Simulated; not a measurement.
Reactions of H4O2Si, SMILES `O[SiH2]O`.

Calculated with an electronic-structure code (gas phase, PBE0-D4/def2-TZVP geometries, no zero-point term in ΔE). CCSD(T)/CBS is the MP2 limit (def2-TZVPP, def2-QZVPP) plus CCSD(T) − MP2 in def2-TZVPP, frozen cores. This one scheme is used for every species. DFT in def2-TZVPP. For Se outer-core shells are correlated without core-valence functions, which leaves a few kJ/mol of doubt a bond. Scalar relativity is left out up to krypton. Each species was taken in one conformer, which may not be the lowest.

```
                                               reaction  CCSD(T)/CBS(def2) (eV)
           `O[SiH2]O` + `C[SeH]` → `C[Se][SiH2]O` + H₂O                    0.45
    `O[SiH2]O` + `CO[SiH2]S` → `CO[SiH2]S[SiH2]O` + H₂O                    0.20
                `O[SiH2]O` + `OCF` → `O[SiH2]OCF` + H₂O                       ?
`O[SiH2]O` + `N[SiH](O)Cl` → `O[SiH2]N[SiH](O)Cl` + H₂O                    0.38
```

**Question.** Fill in the missing values. (Estimate.)

**Answer.** Computed: `O[SiH2]O` + `OCF` → `O[SiH2]OCF` + H₂O: +0.05 eV.

Largest T1 diagnostic: 0.012, for `CO[SiH2]S[SiH2]O`.

Wall-clock times of runs on species here: PBE0-D4/def2-TZVP vibrational analysis (6 runs), 0.8 s to 2.2 min each. They ran on 2 to 4 threads of AMD EPYC 7R13 or Arm Neoverse V1 (where recorded), plus one NVIDIA H100 GPU for one of the runs. Some shared hosts and GPUs; development build.
